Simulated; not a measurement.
Program: an electronic-structure code.

Input:

```yaml
crystal:
  periodic: [false, false, false]
  atoms:
    - { symbol: B, position_ang: [-1.596935, 2.121786, 0.872177] }
    - { symbol: "N", position_ang: [-0.759437, 1.00635, 1.121899] }
    - { symbol: Si, position_ang: [0.491627, 0.384217, -0.011349] }
    - { symbol: O, position_ang: [-0.026984, -1.21518, -0.49071] }
    - { symbol: C, position_ang: [0.902442, -2.19885, -1.030592] }
    - { symbol: H, position_ang: [-2.41487, 2.444244, 1.696719] }
    - { symbol: H, position_ang: [-1.466688, 2.734461, -0.157935] }
    - { symbol: H, position_ang: [-0.891035, 0.484157, 1.992861] }
    - { symbol: H, position_ang: [0.548923, 1.379864, -1.146315] }
    - { symbol: H, position_ang: [1.840529, 0.229663, 0.680121] }
    - { symbol: H, position_ang: [1.151348, -1.98032, -2.086227] }
    - { symbol: H, position_ang: [0.398585, -3.175407, -0.979973] }
    - { symbol: H, position_ang: [1.842995, -2.249585, -0.445679] }
magnetization:
  spin_polarized: true
  initial_magnetization: 1
basis:
  gaussian: { orbitals: "6-31G" }
hamiltonian:
  xc: pbe
  dispersion: d4
neb:
  order_check: false
  images: 5
  f_tol: 0.05
  max_iterations: 8
  max_displacement: 0.5
  optimiser: fire
  final_atoms:
    - { symbol: B, position_ang: [-1.42721426, 2.55091451, 1.0867183] }
    - { symbol: "N", position_ang: [-1.40586415, 0.97990901, 0.96867032] }
    - { symbol: Si, position_ang: [0.39731723, 0.29576128, 0.2736785] }
    - { symbol: O, position_ang: [1.28112836, -1.21612639, -0.0239035] }
    - { symbol: C, position_ang: [0.98538859, -2.07535996, -1.16279702] }
    - { symbol: H, position_ang: [-0.3676453, 3.0229738, 0.64673978] }
    - { symbol: H, position_ang: [-2.16723793, 0.69871437, 0.33049196] }
    - { symbol: H, position_ang: [-1.62938177, 0.56617297, 1.88562436] }
    - { symbol: H, position_ang: [0.35879497, 1.14962783, -0.99090515] }
    - { symbol: H, position_ang: [1.22369926, 0.92735525, 1.36633714] }
    - { symbol: H, position_ang: [0.8808567, -1.50227905, -2.10582727] }
    - { symbol: H, position_ang: [0.06011517, -2.65889517, -0.99669874] }
    - { symbol: H, position_ang: [1.83054313, -2.77336845, -1.26313168] }
  initial_path:
    images:
      - { positions_ang: [[-1.596935, 2.121786, 0.872177], [-0.759437, 1.00635, 1.121899], [0.491627, 0.384217, -0.011349], [-0.026984, -1.21518, -0.49071], [0.902442, -2.19885, -1.030592], [-2.41487, 2.444244, 1.696719], [-1.466688, 2.734461, -0.157935], [-0.891035, 0.484157, 1.992861], [0.548923, 1.379864, -1.146315], [1.840529, 0.229663, 0.680121], [1.151348, -1.98032, -2.086227], [0.398585, -3.175407, -0.979973], [1.842995, -2.249585, -0.445679]] }
      - { positions_ang: [[-1.4255276, 2.19326856, 0.90337605], [-0.97861991, 0.97809806, 0.95792855], [0.34410899, 0.32984646, -0.03146023], [-0.0559096, -1.29265638, -0.46556864], [0.93372976, -2.13317441, -1.00781034], [-1.70811101, 2.52604744, 1.71168836], [-1.66841286, 2.48027082, -0.04819951], [-1.11279954, 0.47400262, 1.83880513], [0.51287683, 1.23616477, -1.18170489], [1.62113122, 0.26877755, 0.76592865], [1.18929492, -1.81958646, -2.01747616], [0.54539121, -3.13692348, -1.03791792], [1.82334759, -2.13873556, -0.37259206]] }
      - { positions_ang: [[-1.2541202, 2.26475111, 0.9345751], [-1.19780282, 0.94984612, 0.79395809], [0.19659097, 0.27547592, -0.05157146], [-0.0848352, -1.37013275, -0.44042727], [0.96501753, -2.06749882, -0.98502867], [-1.00135203, 2.60785088, 1.72665773], [-1.87013772, 2.22608064, 0.06153598], [-1.33456407, 0.46384825, 1.68474925], [0.47683066, 1.09246554, -1.21709478], [1.40173345, 0.30789211, 0.8517363], [1.22724185, -1.65885291, -1.94872532], [0.69219741, -3.09843997, -1.09586285], [1.80370018, -2.02788612, -0.29950511]] }
      - { positions_ang: [[-1.0827128, 2.33623367, 0.96577415], [-1.41698574, 0.92159419, 0.62998764], [0.04907296, 0.22110538, -0.07168269], [-0.1137608, -1.44760913, -0.41528591], [0.99630529, -2.00182323, -0.96224701], [-0.29459304, 2.68965432, 1.74162709], [-2.07186258, 1.97189047, 0.17127147], [-1.55632861, 0.45369387, 1.53069338], [0.44078449, 0.94876631, -1.25248466], [1.18233567, 0.34700666, 0.93754394], [1.26518877, -1.49811937, -1.87997448], [0.83900362, -3.05995645, -1.15380777], [1.78405278, -1.91703669, -0.22641817]] }
      - { positions_ang: [[-1.19754662, 2.40779395, 1.00608887], [-1.41327854, 0.94103246, 0.74288187], [0.16515438, 0.24599068, 0.04343771], [0.35120225, -1.37044821, -0.2848251], [0.99266639, -2.02633547, -1.02909701], [-0.31894379, 2.80076081, 1.37666466], [-2.10365436, 1.54749844, 0.22434497], [-1.58067966, 0.4911869, 1.64900371], [0.41345465, 1.01572015, -1.16529149], [1.19612353, 0.54045619, 1.08047501], [1.13707808, -1.49950593, -1.95525874], [0.57937414, -2.92626936, -1.10143809], [1.79954956, -2.20248061, -0.57198934]] }
      - { positions_ang: [[-1.31238044, 2.47935423, 1.04640358], [-1.40957134, 0.96047073, 0.85577609], [0.28123581, 0.27087598, 0.1585581], [0.81616531, -1.2932873, -0.1543643], [0.98902749, -2.05084772, -1.09594701], [-0.34329455, 2.91186731, 1.01170222], [-2.13544615, 1.1231064, 0.27741846], [-1.60503072, 0.52867994, 1.76731404], [0.38612481, 1.08267399, -1.07809832], [1.2099114, 0.73390572, 1.22340608], [1.00896739, -1.50089249, -2.03054301], [0.31974465, -2.79258226, -1.04906842], [1.81504634, -2.48792453, -0.91756051]] }
      - { positions_ang: [[-1.42721426, 2.55091451, 1.0867183], [-1.40586415, 0.97990901, 0.96867032], [0.39731723, 0.29576128, 0.2736785], [1.28112836, -1.21612639, -0.0239035], [0.98538859, -2.07535996, -1.16279702], [-0.3676453, 3.0229738, 0.64673978], [-2.16723793, 0.69871437, 0.33049196], [-1.62938177, 0.56617297, 1.88562436], [0.35879497, 1.14962783, -0.99090515], [1.22369926, 0.92735525, 1.36633714], [0.8808567, -1.50227905, -2.10582727], [0.06011517, -2.65889517, -0.99669874], [1.83054313, -2.77336845, -1.26313168]] }
```

Command:

```bash
$ dft run input.yaml --threads 1 --pin off --max-ram 2048MiB --backend cpu --events-out ev --progress --plain --runs-dir out
```

Question: What happens when this is run?

Answer: The input was rejected before any iteration.

```
Error: a molecule whose nuclei and cores have a total charge of 48 cannot have a net charge of 0 together with 1 unpaired electrons
```

Run time: the PBE-D4/6-31G path search behind this (13 atoms in its input) lasted 0.03 s of wall time on one thread of Intel Xeon 6975P-C (Granite Rapids). The host was shared, so the time is rough. The program was a development build.
